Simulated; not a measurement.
Reactions of `F[SiH](Cl)[GeH3]`.

Isolated molecules relaxed with PBE0-D4/def2-TZVP; ΔE leaves out vibrations. CCSD(T)/CBS adds triple-zeta CCSD(T) − MP2 to the extrapolated MP2 energy (def2 sets, frozen cores). This one scheme is used for every species, atoms too. No spin–orbit coupling; open shells (•) take unrestricted orbitals. Spin–orbit coupling would lower the free atoms: a little for Cl, F, Si; clearly for Ge. For Ge outer-core shells are correlated without core-valence functions, so the limit isn't a true one: a few kJ/mol of doubt a bond, and 10 to 20 or more in all where bonds break to atoms. Scalar relativity is left out up to krypton. One conformer a species, not always the lowest.

Task: Order these by ΔE at CCSD(T)/CBS, lowest first. (An estimate is asked.)
A. `F[SiH](Cl)[GeH3]` + `O[SiH](O)F` → `O[SiH](F)[O][GeH3]` + `F[SiH2]Cl`
B. `F[SiH](Cl)[GeH3]` → `[GeH3]`• + `F[SiH]Cl`•
C. `F[SiH](Cl)[GeH3]` → Cl• + F• + Ge• + 4 H• + Si•
D. `F[SiH](Cl)[GeH3]` → H• + `F[Si](Cl)[GeH3]`•
E. `F[SiH](Cl)[GeH3]` + CH₄ → `C[SiH](F)[GeH3]` + HCl
F. `F[SiH](Cl)[GeH3]` + `N[SiH](O)F` → `O[SiH](F)[NH][GeH3]` + `F[SiH2]Cl`
G. `F[SiH](Cl)[GeH3]` + H₂ → `F[SiH2][GeH3]` + HCl
H. `F[SiH](Cl)[GeH3]` + `[SH][GeH3]` → `F[SiH](Cl)[S][GeH3]` + GeH₄

Result: H (-65.5 kJ/mol), A (-29.1 kJ/mol), F (+1.1 kJ/mol), G (+86.3 kJ/mol), E (+102.8 kJ/mol), B (+331.3 kJ/mol), D (+401.5 kJ/mol), C (+2460.1 kJ/mol).

Largest T1 diagnostic: 0.014, for `F[Si](Cl)[GeH3]`•.

Wall times of runs on species here (2 to 11 atoms): PBE0-D4/def2-TZVP relaxation (17 runs), 0.15 to 82 s each on 2 to 4 threads, plus one NVIDIA H100 GPU for one of the runs; PBE0-D4/def2-TZVP vibrational analysis (17 runs), 0.15 s to 3 min each on 2 to 4 threads, plus one NVIDIA H100 GPU for one of the runs. They ran on various AMD EPYC, Arm Neoverse and Intel Xeon processors (where recorded). Some hosts and some GPUs were shared, and the program was a development build.
